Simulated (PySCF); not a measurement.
H3BF3N, charge -1, doublet, at the geometry of the source list (a state made from the parent by changing its charge; the spin is typed, not shown lowest) (in this run its highest filled SCF level lies above zero, so its values depend strongly on the basis, on diffuse functions most of all). Base run: PBE0/6-31G (PySCF).

The PySCF input:
```python
from pyscf import gto, scf, dft, solvent

mol = gto.Mole()
mol.atom = '''
    B    -0.10770000    0.52280000    0.66820000
    F     1.15150000    0.85440000    1.03820000
    F    -0.76680000   -0.22820000    1.57660000
    F    -0.82690000    1.55020000    0.17200000
    N     0.10820000   -0.52780000   -0.67490000
    H    -0.51920000   -0.22920000   -1.41760000
    H    -0.11600000   -1.47530000   -0.38240000
    H     1.07690000   -0.46690000   -0.98010000
'''
mol.basis = '6-31g'
mol.charge = -1
mol.spin = 1
mol.verbose = 4
mol.build()

mf = dft.UKS(mol)
mf.xc = 'pbe0'
mf.kernel()
mf.analyze()
```

Each row names what was changed in the base input (with any setting that the change needs).

| change | ΔE vs base (kcal/mol) |
|---|---|
| base | 0.000 |
| model = IEF-PCM; solvent = toluene | -32.68 |
| model = IEF-PCM; solvent = methanol; lebedev_order = 41 | -54.88 |
| model = IEF-PCM; solvent = methanol; vdw_scale = 1.1 | -56.02 |
| model = IEF-PCM; solvent = dimethylsulfoxide | -55.34 |
| model = IEF-PCM; solvent = methanol | -54.81 |
| model = SS(V)PE; solvent = methanol | -51.75 |
| model = IEF-PCM; solvent = methanol; r_probe = 0.5 | -48.78 |
| model = IEF-PCM; solvent = methanol; vdw_scale = 1.4 | -51.38 |
| model = ddCOSMO; solvent = methanol | -53.54 |
| model = IEF-PCM; solvent = 2-propanol | -53.61 |
| model = IEF-PCM; solvent = methanol; vdw_scale = 1.0 | -56.67 |

The base is the gas phase, so ΔE is the electrostatic part of solvation at a fixed geometry, without cavity and dispersion terms.

Open shells are given as the SCF converged; they aren't shown to be the lowest states, and a large step between rows can be another state.

The gas-phase anion may not be bound at this level, which the solvent then changes.
